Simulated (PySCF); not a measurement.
# Two-photon absorption: benzenepropanethiol, C9H12S

Geometry:
| atom | x (Å) | y (Å) | z (Å) |
| --- | --- | --- | --- |
| S1 | 3.046 | 1.336 | -0.342 |
| C2 | 2.206 | 0.488 | 1.034 |
| C3 | 1.890 | -0.980 | 0.795 |
| C4 | 0.998 | -1.256 | -0.418 |
| C5 | -0.345 | -0.584 | -0.326 |
| C6 | -1.366 | -1.133 | 0.461 |
| C7 | -2.597 | -0.494 | 0.587 |
| C8 | -2.830 | 0.712 | -0.074 |
| C9 | -1.824 | 1.270 | -0.860 |
| C10 | -0.593 | 0.626 | -0.984 |
| H11 | 4.154 | 0.562 | -0.355 |
| H12 | 1.277 | 1.064 | 1.173 |
| H13 | 2.801 | 0.614 | 1.951 |
| H14 | 1.401 | -1.369 | 1.706 |
| H15 | 2.832 | -1.546 | 0.687 |
| H16 | 1.520 | -0.914 | -1.326 |
| H17 | 0.864 | -2.345 | -0.515 |
| H18 | -1.192 | -2.082 | 0.979 |
| H19 | -3.382 | -0.943 | 1.201 |
| H20 | -3.796 | 1.214 | 0.022 |
| H21 | -1.997 | 2.213 | -1.384 |
| H22 | 0.196 | 1.067 | -1.599 |

Method used: TDDFT CAM-B3LYP/def2-SVPD excited states, vertical, gas phase (PySCF 2.14.0). Geometry: PBE0-D3(BJ)/def2-SVP.

Question: How strongly do the lowest singlets absorb one photon, and two photons of half the energy?

Answer: δ for parallel linear polarisation; σ at the peak of a Lorentzian of half width 0.1 eV, single beam; Ω is circular over linear.
| state | E (eV) | f | photon λ (nm) | δ (au) | σ (GM) | Ω | main |
| --- | --- | --- | --- | --- | --- | --- | --- |
| S1 | 5.40 | 0.002 | 460 | 1.36 | 0.01 | 1.45 | HOMO−2→LUMO+1 0.18, HOMO−2→LUMO 0.18 |
| S2 | 5.56 | 0.009 | 446 | 6.61 | 0.07 | 1.19 | HOMO→LUMO+2 0.29, HOMO−1→LUMO+2 0.12 |
| S3 | 6.05 | 0.023 | 410 | 2.19 | 0.03 | 0.42 | HOMO→LUMO+1 0.19, HOMO−2→LUMO 0.18 |
| S4 | 6.16 | 0.032 | 402 | 65.9 | 0.92 | 1.28 | HOMO→LUMO+3 0.41, HOMO→LUMO+2 0.20 |
| S5 | 6.79 | 0.096 | 365 | 25.2 | 0.43 | 0.33 | HOMO→LUMO+1 0.58, HOMO−2→LUMO 0.10 |
| S6 | 6.87 | 0.424 | 361 | 3.43 | 0.06 | 1.06 | HOMO→LUMO 0.43, HOMO−2→LUMO+1 0.38 |

Among these, the strongest one-photon state is S6, the strongest two-photon state S4, with a dipole change of 5.9 D (relaxed, norm of the difference vector).

Run time: the PySCF run behind this (22 atoms in its input) took 3 min on one thread of Arm Neoverse V2. The host was shared, so the time is rough.
